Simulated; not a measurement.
Species: V II. Configuration: [Ar] 3d4 (the NIST ground configuration). Calculated with a radial shooting solver on a logarithmic mesh with Libxc functionals: scalar-relativistic Kohn-Sham, PBE, spin-polarised, spherical densities, finite nucleus; open shells are filled with parallel spins first; Fermi nuclear charge, rms radius 3.6002 fm.

Normalised radial functions P(r) = r R(r), r in bohr:

```
   r/bohr * 3d up (the largest magnitude, 0.784, reaches the edge; | marks zero)
 0.005608 *
 0.007303 *
 0.009585 *
  0.01248 *
  0.01638 *
  0.02133 *
    0.028 *
  0.03675 *
  0.04786 *
  0.06282 |*
   0.0818 | *
   0.1074 |  *
   0.1409 |     *
   0.1835 |         *
   0.2409 |               *
   0.3136 |                       *
   0.4117 |                                 *
   0.5404 |                                            *
   0.7036 |                                                   *
   0.9236 |                                                      *
    1.203 |                                                   *
    1.579 |                                            *
    2.055 |                                  *
    2.698 |                        *
    3.541 |              *
    4.611 |       *
    6.053 |  *
    7.881 |*
    10.34 *
```

3d up: eigenvalue -9.862 eV, 0 radial nodes, <r> = 1.52 bohr, 90 % of the charge inside 2.71 bohr.

Cost: the calculation behind this took 0.17 s of wall time on one thread (processor not recorded).
